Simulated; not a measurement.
Someone proposes this structure and relaxes it. Sb2Cl2, start arrangement: trans-bent.

```xyz
4

Sb     0.0000     0.0000    -1.3900
Sb     0.0000     0.0000     1.3900
Cl    -2.0967     0.0000    -2.5950
Cl     2.0967     0.0000     2.5950
```
Charge 0, spin multiplicity 1.

Problem. Where does a relaxation with PBE0-D3(BJ)/def2-TZVP with def2 ECPs, restricted take it?

Solution. After 7 energy evaluations the energy has fallen by 21.9 kcal/mol and the network of the start is kept, and the end is a trans-bent chain Cl–Sb–Sb–Cl. The end point (C2h): minimum.

Final geometry:
```xyz
4

Sb     0.3649     0.0000    -1.2630
Sb    -0.3649     0.0000     1.2630
Cl    -1.8621     0.0000    -2.0641
Cl     1.8621     0.0000     2.0641
```

Spin–orbit coupling is left out, which matters for heavy atoms. The multiplicity was held at 1; other spin states were not compared, and one may lie lower. Bonds are judged by distance (1.2 times the sum of covalent radii, 1.32 for bridging hydrogen, 1.5 where pieces are held stiffly; atoms across a flat four-ring of two O, N, S or halogen bridges, and doubly bridged s-block atoms, are not joined).
